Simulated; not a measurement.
Reaction (isomerisation): `C[SiH]1CO1` → `O=CC[SiH3]`

Calculated with an electronic-structure code (gas phase, PBE0-D4/def2-TZVP geometries, no zero-point term in ΔE). CBS: MP2 limit from def2 TZ/QZ plus the TZ coupled-cluster correction, frozen cores. Functionals use def2-TZVPP. One conformer a species, not always the lowest.

**Question.** Is it downhill or uphill in electronic energy at CCSD(T)/CBS, and by how much? (Estimate.)

**Answer.** The program gave: Uphill: ΔE = +7.9 kcal/mol.

**Question.** What do these levels give: BLYP-D4, BHLYP-D4, ωB97M-V, PBE, r2SCAN, MP2/def2-SVP, CCSD/def2-SVP, MP2/def2-TZVPP, SCS-MP2/def2-TZVPP, CCSD/def2-TZVPP, CCSD(T)/def2-TZVPP, MP2/def2-QZVPP? (An estimate is asked.)

**Answer.** The calculation gave: BLYP-D4 4.8, BHLYP-D4 5.2, ωB97M-V 7.8, PBE 8.2, r2SCAN 9.4, MP2/def2-SVP -3.6, CCSD/def2-SVP -5.7, MP2/def2-TZVPP 8.6, SCS-MP2/def2-TZVPP 6.3, CCSD/def2-TZVPP 5.8, CCSD(T)/def2-TZVPP 6.1, MP2/def2-QZVPP 9.8 kcal/mol.

Largest T1 diagnostic among the species: 0.014.

At CCSD(T), def2-SVP lies −13.9 kcal/mol from the extrapolated value and def2-TZVPP −1.8 kcal/mol. Leaving LDA and LC-ωPBE aside and taking each functional with its dispersion term where it has one, the values, not all of them listed here, spread over 4.6 kcal/mol, from BLYP-D4 to r2SCAN0-D4. LDA lies +3.1 kcal/mol from PBE without D4. In def2-TZVPP, CCSD(T) changes the Hartree–Fock value by +6.7 kcal/mol (the triples alone add +0.3 kcal/mol) and MP2 changes it by +9.2 kcal/mol.

Wall times of runs on species here (10 atoms): BLYP-D4/def2-TZVPP single point (2 runs), 2.5 to 2.9 s each; CCSD(T)/def2-SVP single point (2 runs), 3.5 to 4.1 s each; wB97M-V/def2-TZVPP single point (2 runs), 13 to 15 s each; PBE0-D4/def2-TZVP vibrational analysis (2 runs), 2.3 to 2.8 min each. They ran on 2 threads of Arm Neoverse V1 or Arm Neoverse V2. The hosts were shared, so the times are rough. The program was a development build.
